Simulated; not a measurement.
`[CH3][Al]([CH3])[OH]` + NH₃ → `[CH3][Al]([NH2])[OH]` + CH₄ at 700 K and 1 bar (ligand exchange at the Al–C bond).

Gas-phase electronic energies from the program, PBE0-D4/def2-TZVP geometries. CBS: MP2 limit from def2 TZ/QZ plus the TZ coupled-cluster correction, frozen cores. This one scheme is used for every species. One conformer a species, not always the lowest.

| species | CCSD(T)/CBS energy (Eh) | H − E (kJ/mol) | S (J/(mol·K)) |
| --- | --- | --- | --- |
| `[CH3][Al]([CH3])[OH]` | -397.58789 | 303.0 | 485.0 |
| NH₃ | -56.50880 | 116.9 | 226.5 |
| `[CH3][Al]([NH2])[OH]` | -413.67161 | 274.0 | 461.1 |
| CH₄ | -40.46206 | 145.9 | 224.0 |

H − E and S are ideal-gas, rigid-rotor, harmonic terms from PBE0-D4/def2-TZVP, for one conformer and one mirror image of each species. 1 Eh = 2625.50 kJ/mol, R = 8.31446 J/(mol·K).

Problem. By hand: ΔE, ΔH, ΔS and ΔG.

Solution. ΔE = (-413.67161) + (-40.46206) − (-397.58789) − (-56.50880) = -0.03698 Eh = -97.1 kJ/mol. Δ(H − E) = 274.0 + 145.9 − 303.0 − 116.9 = 0.0, so ΔH = -97.1 kJ/mol. ΔS = 461.1 + 224.0 − 485.0 − 226.5 = -26.4 J/(mol·K). ΔG = -97.1 − 700 × (-26.4)/1000 = -78.6 kJ/mol.

Problem. By hand: the equilibrium constant, and the temperature at which ΔG would vanish if ΔH and ΔS stayed fixed.

Solution. log₁₀ K = −ΔG/(RT ln 10) = 5.9. ΔG = 0 at ΔH/ΔS = 3678 K, far beyond where these terms or the molecules hold.

ΔH outweighs TΔS. A doubt of 5 kJ/mol in ΔE shifts log₁₀ K by 0.4 here. Other conformers and mirror images would add mixing entropy, several J/(mol·K) or more a flexible species. Modes under 60 cm⁻¹, often nearly free rotors, make the harmonic entropy too high. These are equilibria of isolated gas molecules and say nothing of rates. Largest T1 diagnostic: 0.011 (customary marks: 0.02 for closed shells, 0.045 for open ones).

Wall times of runs on species here (4 to 11 atoms): PBE0-D4/def2-TZVP relaxation (4 runs), 0.85 s to 1.9 min each; PBE0-D4/def2-TZVP vibrational analysis (4 runs), 1.7 s to 4.7 min each. They ran on 2 threads of AMD EPYC 7R13 (where recorded). Some hosts were shared, so the times are rough. The program was a development build.
